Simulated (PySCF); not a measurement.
**Where the electron goes**

Species: C3H11GaOSi.
Geometry (PBE0-D3(BJ)/def2-SVP, Å), atoms numbered from 1 in this order:
```xyz
17
C3H11GaOSi angstrom
C     -0.9498    0.3525   -1.5084
Si    -0.2357   -0.1585    0.1511
C     -1.4276    0.2855    1.5318
C      0.0992   -2.0053    0.1617
O      1.1883    0.6536    0.3929
Ga     2.6609    1.6044    0.6222
H     -1.8982   -0.1715   -1.7099
H     -0.2529    0.1139   -2.3274
H     -1.1492    1.4354   -1.5361
H     -1.0113    0.0126    2.5145
H     -1.6343    1.3673    1.5396
H     -2.3878   -0.2423    1.4142
H     -0.8301   -2.5804    0.0198
H      0.7962   -2.2839   -0.6443
H      0.5475   -2.3176    1.1181
H      2.4681    3.1528    0.7346
H      3.9916    0.7856    0.6881
```

The calculation used PySCF, TDDFT CAM-B3LYP/def2-SVPD, vertical, gas phase, core orbitals frozen in the response. Relativistic effects, spin–orbit coupling among them, are left out although an element past zinc is present.

Kohn–Sham orbitals with the atoms that hold most of them (Löwdin shares over 4%, at most four atoms; ? is withheld):

```
orbital  ε (eV)                              atoms
 HOMO-3  -10.99      O5 50%, C1 10%, C3 9%, Si2 7%
 HOMO-2  -10.03  Ga6 21%, C4 15%, H17 14%, H16 14%
 HOMO-1   -9.30    O5 24%, C1 23%, C3 19%, Si2 16%
   HOMO   -8.96                                  ?
   LUMO   -0.37                                  ?
 LUMO+1    0.80      Ga6 54%, Si2 7%, C1 4%, C3 4%
 LUMO+2    1.09   Ga6 47%, H16 13%, H17 13%, O5 8%
```

(1) Which atoms hold the LUMO, and with what shares?

(2) Give the leading atoms of the HOMO.

(3) The HOMO–LUMO gap is 8.59 eV. Where does the response calculation put the lowest singlet, and from which orbitals?

(4) Give energy, strength and leading configuration of S1 and S2, and follow the Löwdin shares of the leading atoms from the occupied to the empty orbital.

Results:

(1) Ga6 (bonded to O and 2 H) 63%; O5 (bonded to Ga and Si) 15%; H16 (bonded to Ga) 10%; H17 (bonded to Ga) 10%. By element: gallium 63%, hydrogen 21% or more, oxygen 15%.

(2) O5 (bonded to Ga and Si) 32%; C4 (bonded to Si and 3 H) 17%; Si2 (bonded to 3 C and O) 11%; Ga6 (bonded to O and 2 H) 10%.

(3) S1 is at 5.20 eV (f = 0.0002), 3.40 eV below the gap, made of HOMO→LUMO (79%), HOMO-2→LUMO (19%). 

(4) 
- S1 (5.20 eV, f 0.0002), HOMO→LUMO (79%): O5 32% → 15%, C4 17% → at most 2%, Ga6 10% → 63%
- S2 (6.39 eV, f 0.108), HOMO-1→LUMO (89%): O5 24% → 15%, C1 23% → at most 2%, Ga6 at most 17% → 63%

On one thread of an x86-64 server, no GPU (shared host), this took 6.8 min.
